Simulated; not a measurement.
Lr3+, configuration [Rn] 5f14.

All-electron calculation, scalar-relativistic Kohn-Sham, BLYP, spin-unpolarised, spherical densities, point nucleus. Program: a radial shooting solver on a logarithmic mesh with Libxc functionals.

Energy parts (hartree):
total: -37549.2044
kinetic: 47053.3757
electron-nucleus: -97643.3491
Hartree: 13624.3071
exchange-correlation: -583.5382

Orbitals (lengths in bohr, moments of r in powers of bohr; r(90%) holds 90 % of the orbital's charge):
| orbital | occ. | eigenvalue (hartree) | <r^2> | r(90%) |
|---|---|---|---|---|
| 1s | 2 | -5673.685 | 0.0001855 | 0.0214 |
| 2s | 2 | -1110.876 | 0.002731 | 0.0751 |
| 2p | 6 | -876.6632 | 0.002641 | 0.0761 |
| 3s | 2 | -290.8157 | 0.01760 | 0.182 |
| 3p | 6 | -227.5190 | 0.02000 | 0.196 |
| 3d | 10 | -182.7506 | 0.01685 | 0.186 |
| 4s | 2 | -79.43490 | 0.07943 | 0.379 |
| 4p | 6 | -58.90841 | 0.09659 | 0.420 |
| 4d | 10 | -41.84682 | 0.1043 | 0.444 |
| 4f | 14 | -24.92757 | 0.09724 | 0.443 |
| 5s | 2 | -19.31235 | 0.3190 | 0.752 |
| 5p | 6 | -12.67709 | 0.4181 | 0.866 |
| 5d | 10 | -6.74881 | 0.5596 | 1.02 |
| 6s | 2 | -3.55746 | 1.524 | 1.66 |
| 6p | 6 | -2.02966 | 2.491 | 2.15 |
| 5f | 14 | -1.37217 | 1.171 | 1.56 |

The highest occupied level is 5f at -37.339 eV. Summed over all electrons, <r^2> = 46.62 bohr^2, which gives a Langevin (diamagnetic) susceptibility term of -36.9 x 10^-6 cm^3/mol. The density falls to 0.001 e/bohr^3 at r = 3.23 bohr. For comparison, the ionisation energy in NIST's Atomic Spectra Database is 43.6 eV (semi-empirical). In exact Kohn-Sham theory the highest level is minus the ionisation energy, but local and semilocal functionals leave it too shallow, through self-interaction and a potential that decays too fast; potentials with the right tail come closer.

Beside tabulated values, note that scalar-relativistic runs lack spin-orbit coupling.

Cost: the calculation behind this took 0.22 s (wall time) on one thread (processor not recorded).
